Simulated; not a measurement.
## Cost against result

Saddle point of CH8OSSi, closed shell (SiH₄SO ([OH][SiH2][SH]) + CH₄ → CH₆OSi ([CH3][SiH2][OH]) + H₂S; bonds formed: Si1–C7, S2–H6; bonds broken: Si1–S2, H6–C7), PBE0-D4/def2-TZVP structure:

| atom | x (Å) | y (Å) | z (Å) |
| --- | --- | --- | --- |
| Si1 | -0.3079 | -0.6866 | 0.5286 |
| S2 | 1.9478 | 0.0686 | 1.3484 |
| H3 | 0.3947 | -1.8904 | 0.0629 |
| H4 | -0.6878 | -0.1211 | 1.8409 |
| O5 | -1.8016 | -1.0748 | -0.1027 |
| H6 | 0.7970 | 0.6129 | 0.0436 |
| C7 | -0.0530 | 0.9041 | -0.8815 |
| H8 | 2.7061 | -0.5492 | 0.4276 |
| H9 | -2.5564 | -0.5997 | 0.2497 |
| H10 | -0.9360 | 1.4825 | -0.6171 |
| H11 | -0.2408 | 0.2475 | -1.7299 |
| H12 | 0.7381 | 1.6062 | -1.1706 |

Barriers are electronic and count from the start structure reached by relaxing down the imaginary mode.

Computed with an electronic-structure code (basis: as named in each row); correlated methods freeze the cores. B3LYP uses VWN-RPA correlation. Extrapolation: Hartree–Fock as exp(−7.88 √X), correlation as X^−2.97.

Times are rough, for one single point on 4 threads of a shared host (Intel Xeon).

The estimate by CCSD(T) at an estimated basis limit (MP2 extrapolated from triple and quadruple zeta, plus CCSD(T) − MP2 in triple zeta) is 2.924 eV.

| method | basis | time (s) | barrier (eV) | method less estimate |
| --- | --- | --- | --- | --- |
| HF | STO-3G | under 1 | 6.167 | 3.243 |
| PBE-D4 | STO-3G | 2 | 4.022 | 1.098 |
| SPW92 | def2-SVP | 2 | 2.206 | -0.718 |
| PBE-D4 | def2-SVP | 2 | 2.541 | -0.383 |
| B3LYP-D4 | 6-31G | 3 | 3.042 | 0.118 |
| PBE0-D4 | def2-SVP | 4 | 2.733 | -0.191 |
| SPW92 | def2-TZVPP | 7 | 2.167 | -0.756 |
| BLYP-D4 | def2-TZVPP | 8 | 2.772 | -0.152 |
| PBE-D4 | def2-TZVPP | 9 | 2.513 | -0.411 |
| wB97M-V | def2-SVP | 10 | 2.887 | -0.037 |
| B3LYP-D4 | def2-TZVPP | 10 | 2.908 | -0.016 |
| BHLYP-D4 | def2-TZVPP | 10 | 3.140 | 0.216 |
| r2SCAN-D4 | def2-TZVPP | 12 | 2.686 | -0.237 |
| PBE0-D4 | def2-TZVPP | 12 | 2.697 | -0.226 |
| CAM-B3LYP-D4 | def2-TZVPP | 12 | 2.987 | 0.064 |
| CCSD(T) | def2-SVP | 13 | 3.219 | 0.296 |
| r2SCAN0-D4 | def2-TZVPP | 14 | 2.803 | -0.121 |
| RPA on PBE | def2-TZVPP | 17 | 2.969 | 0.045 |
| PBE-QIDH | def2-TZVPP | 19 | 2.855 | -0.069 |
| wB97X-V | def2-TZVPP | 20 | 2.948 | 0.024 |
| B2PLYP | def2-TZVPP | 20 | 2.988 | 0.065 |
| B97M-V | def2-TZVPP | 21 | 2.897 | -0.026 |
| wB97M-V | def2-TZVPP | 22 | 2.869 | -0.055 |
| MP2 | def2-QZVPP | 83 | 2.864 | -0.060 |
| CCSD(T) | def2-TZVPP | 210 | 2.972 | 0.048 |

All methods are single points on the PBE0-D4 structures.

No T1 diagnostic of these runs exceeds 0.012.

Labels in which every atom is bracketed show which atoms are joined, not bond orders.
